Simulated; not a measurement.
Reactions of C$_{2}$H$_{9}$AlSSi (`[CH3][AlH][SiH](C)S`).

Isolated molecules relaxed with PBE0-D4/def2-TZVP; ΔE leaves out vibrations. CCSD(T)/CBS adds triple-zeta CCSD(T) − MP2 to the extrapolated MP2 energy (def2 sets, frozen cores). This one scheme is used for every species. Functionals use def2-TZVPP. Elements past krypton have def2 core potentials. For Ge, Se, Sn, Te outer-core shells are correlated without core-valence functions, which leaves a few kJ/mol of doubt a bond. Scalar relativity is left out up to krypton. One conformer a species, not always the lowest. Close contacts that the SMILES don't draw, and that count in the energies: Al···S 2.63 Å in `C[SiH](S)[AlH][OH]`; Te···Al 2.86 Å in `[CH3][AlH][CH2][TeH]`.

| reaction | ωB97X-V (eV) | PBE-D4 (eV) | PBE0-D4 (eV) | B2PLYP (eV) | CCSD(T)/CBS(def2) (eV) |
| --- | --- | --- | --- | --- | --- |
| `[CH3][AlH][SiH](C)S` + `N[SiH2][SiH3]` → `[CH3][AlH][SiH2]C` + `N[SiH]([SiH3])S` | -0.07 | -0.09 | -0.08 | -0.07 | -0.07 |
| `[CH3][AlH][SiH](C)S` + `NB[SiH2]Cl` → `C[SiH](S)[SiH2]Cl` + `[CH3][AlH][BH]N` | 0.18 | 0.17 | 0.18 | 0.20 | 0.18 |
| `[CH3][AlH][SiH](C)S` + silanol → `C[SiH](S)O[SiH3]` + `[CH3][AlH2]` | -1.30 | -1.04 | -1.13 | -1.32 | -1.29 |
| `[CH3][AlH][SiH](C)S` + `C#COC=O` → `C[SiH](S)C=O` + `C#C[O][AlH][CH3]` | -1.42 | -1.24 | -1.30 | -1.50 | -1.49 |
| `[CH3][AlH][SiH](C)S` + `[OH][GeH2][SH]` → `C[SiH](S)[AlH][OH]` + `[CH3][GeH2][SH]` | -0.96 | -1.01 | -1.01 | -0.98 | -1.02 |
| `[CH3][AlH][SiH](C)S` + `CNC[TeH]` → `CN[SiH](C)S` + `[CH3][AlH][CH2][TeH]` | -1.53 | -1.44 | -1.49 | -1.58 | -1.65 |
| `[CH3][AlH][SiH](C)S` + `O=[CH][AlH][OH]` → `C[SiH](S)[AlH][OH]` + `[CH3][AlH][CH]=O` | 0.05 | -0.02 | 0.00 | 0.08 | 0.05 |
| `[CH3][AlH][SiH](C)S` + `O=C(S)[SeH]` → `[CH3][AlH][C](=O)S` + `C[SiH](S)[SeH]` | -0.92 | -0.78 | -0.84 | -0.93 | -1.00 |
| `[CH3][AlH][SiH](C)S` + `NCSS` → `CNCSS` + `[CH3][AlH][SiH2]S` | 0.65 | 0.67 | 0.68 | 0.67 | 0.69 |
| `[CH3][AlH][SiH](C)S` + `[OH][Sn]([OH])([Cl])[Cl]` → `C[O][Sn]([OH])([Cl])[Cl]` + `[CH3][AlH][SiH2]S` | 0.94 | 0.98 | 1.00 | 0.96 | 1.00 |

Largest T1 diagnostic: 0.016, for `[CH3][AlH][C](=O)S`.

Wall times of runs on species here (6 to 14 atoms): PBE-D4/def2-TZVPP single point (29 runs), 1.1 to 8 s each on 2 to 4 threads, plus one NVIDIA H100 GPU for one of the runs; wB97X-V/def2-TZVPP single point (29 runs), 3 to 18 s each on 2 to 4 threads, plus one NVIDIA H100 GPU for one of the runs; PBE0-D4/def2-TZVP relaxation (29 runs), 4.3 s to 6.5 min each on 2 to 4 threads, plus one NVIDIA H100 GPU for one of the runs; PBE0-D4/def2-TZVP vibrational analysis (16 runs), 22 s to 4.4 min each on 2 to 4 threads. They ran on various AMD EPYC, Arm Neoverse and Intel Xeon processors (where recorded). Some hosts and some GPUs were shared, and the program was a development build.
